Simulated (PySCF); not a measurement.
C$_{3}$H$_{5}$ (SMILES [CH]=CC), doublet, at the geometry optimised at the base level. Base run: PySCF with B3LYP/6-31G, frequencies.

PySCF was given this input:
```python
from pyscf import gto, scf, dft
from pyscf.hessian import thermo

mol = gto.Mole()
mol.atom = '''
    C     1.34592807    0.17837878   -0.00991836
    C     0.05429344    0.44679109   -0.01630703
    H     2.28158652    0.72124487   -0.03197003
    H    -0.27532559    1.49447487   -0.05336963
    C    -1.05835122   -0.57654308    0.02358603
    H    -0.65840178   -1.59355498    0.05935776
    H    -1.69726899   -0.42502378    0.90355773
    H    -1.70181186   -0.48890176   -0.86173968
'''
mol.basis = '6-31g'
mol.spin = 1
mol.verbose = 3
mol.build()

mf = dft.UKS(mol)
mf.xc = 'b3lyp'
mf.kernel()
hess = mf.Hessian().kernel()
freq = thermo.harmonic_analysis(mf.mol, hess)
thermo.dump_normal_mode(mf.mol, freq)
th = thermo.thermo(mf, freq['freq_au'], 298.15, 101325)
thermo.dump_thermo(mf.mol, th)
```

The base run was repeated with changes; each row names its change, and settings that it needs were set with it.

| change | lowest frequency (cm⁻¹, imaginary negative) | highest frequency (cm⁻¹) | ZPE (kcal/mol) | G - E (kcal/mol) | S (cal/mol/K) | symmetry number |
|---|---|---|---|---|---|---|
| base | 192 | 3271 | 41.72 | 25.69 | 64.4 | 1 |
| basis, same geometry = cc-pVDZ | 81 | 3316 | 40.79 | 24.34 | 66.5 | 1 |
| basis, same geometry = STO-3G | -138 | 3602 | 44.76 | 28.98 | 62.5 | 1 |
| grids.level = 1 | 177 | 3271 | 41.60 | 25.53 | 64.6 | 1 |
| grids.level = 5 | 192 | 3271 | 41.72 | 25.69 | 64.4 | 1 |
| geometry = the start, not optimised at this level | -118 | 3451 | 41.77 | 26.00 | 62.6 | 1 |
| geometry = optimised, then displaced by about 0.05 Å (rms) per coordinate | -1151 | 5054 | 41.06 | 25.36 | 61.7 | 1 |
| temperature (K) = 200 | 192 | 3271 | 41.72 | 31.76 | 59.2 | 1 |

Harmonic values, unscaled, for an ideal gas; the base geometry was optimised at the base level, and rows that don't name a geometry use it. The rows with another basis or geometry are not at a stationary point of their level, so their frequencies and thermal values are not those of a minimum. Imaginary modes are left out of ZPE, G and S.

Open shells are given as the SCF converged; they aren't shown to be the lowest states, and a large step between rows can be another state.
